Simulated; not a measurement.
All-electron atom: K3+ in [He] 2s2 2p4 3s2 3p6 (not the ground configuration). Calculated with a radial shooting solver on a logarithmic mesh with Libxc functionals: non-relativistic Kohn-Sham, r2SCAN, spin-polarised, spherical densities, point nucleus; open shells are filled with parallel spins first; meta-GGA in the generalised Kohn-Sham scheme.

Radial electron density D(r) = 4 pi r^2 rho(r):

r (bohr)  D(r) (e/bohr)   spin D(r)
0.00539           1.365   -0.000183
0.006853          2.087   -0.000198
0.008642          3.102  -0.0000955
0.01099           4.586    0.000375
0.01397           6.619     0.00184
0.01761           9.168     0.00560
0.02239           12.37      0.0152
0.02846           15.89      0.0381
0.0359            19.12      0.0871
0.04563           21.50       0.194
0.05755           22.10       0.401
0.07316           20.59       0.797
0.093             17.54        1.47
0.1173            14.79        2.46
0.1491            14.16        3.77
0.1895            16.20        5.07
0.239             18.60        5.78
0.3039            18.10        5.43
0.3863            13.45        3.99
0.4872            7.993        2.27
0.6193            5.741       0.971
0.7873            7.260       0.332
0.9929            8.434      0.0802
1.262             6.679     -0.0364
1.605             3.387     -0.0603
2.024             1.101     -0.0337
2.572            0.1960    -0.00890
3.27            0.01764    -0.00110
4.124         0.0007840  -0.0000639

D(r) has 3 maxima, at r = 0.0549, 0.263, 0.977 bohr, and minima at 0.140, 0.614 bohr, inside which lie 2.22, 8.23 electrons.

Time and hardware: the calculation behind this took 0.11 s on one thread (processor not recorded).
